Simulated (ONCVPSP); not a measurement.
# Building the ONCV potential for europium (PBE, scalar-relativistic).

The input file (ONCVPSP 4.0.1):

```
# ATOM AND REFERENCE CONFIGURATION
# atsym  z   nc   nv     iexc    psfile
  Eu 63.00    9    4        4      upf
#
#   n    l    f
    1    0    2.00
    2    0    2.00
    2    1    6.00
    3    0    2.00
    3    1    6.00
    3    2   10.00
    4    0    2.00
    4    1    6.00
    4    2   10.00
    4    3    7.00
    5    0    2.00
    5    1    6.00
    6    0    2.00
#
# PSEUDOPOTENTIAL AND OPTIMIZATION
# lmax
    3
#
#   l,   rc,      ep,       ncon, nbas, qcut
    0    2.10    0.00    4    7    4.70
    1    1.70    0.00    4    8    4.60
    2    1.65    0.08    3    6    5.70
    3    0.75    0.00    5    8   12.70
#
# LOCAL POTENTIAL
# lloc, lpopt,  rc(5),   dvloc0
    4    5    0.75    0.00
#
# VANDERBILT-KLEINMAN-BYLANDER PROJECTORs
# l, nproj, debl
    0    2    1.60
    1    3    0.40
    2    2    3.10
    3    1    0.70
#
# MODEL CORE CHARGE
# icmod, fcfact, rcfact
    1    0.15    0.00
#
# LOG DERIVATIVE ANALYSIS
# epsh1, epsh2, depsh
   -3.00    5.00    0.02
#
# OUTPUT GRID
# rlmax, drl
    6.00    0.01
#
# TEST CONFIGURATIONS
# ncnf
    4
# nvcnf
#   n    l    f
    4
    4    3    7.00
    5    0    2.00
    5    1    6.00
    6    0    1.00
#
    4
    4    3    7.00
    5    0    2.00
    5    1    6.00
    6    0    0.00
#
    4
    4    3    6.00
    5    0    2.00
    5    1    6.00
    6    0    0.00
#
    5
    4    3    7.00
    5    0    2.00
    5    1    6.00
    6    0    0.00
    6    1    1.00
#
```

Command:

```bash
oncvpsp.x < Eu.dat > Eu.out
```

Output (shortened: citation, most of the input echo, consistency checks and plot data are left out):

```
ONCVPSP  (Optimized Norm-Conservinng Vanderbilt PSeudopotential)
scalar-relativistic version 4.0.1

sratom123: lschfb convergence ERROR n,l,iter=   4   3   4
```

The run stopped because the all-electron bound-state solver failed for one shell.

The run took about 0.06 s on one core of a shared server CPU.
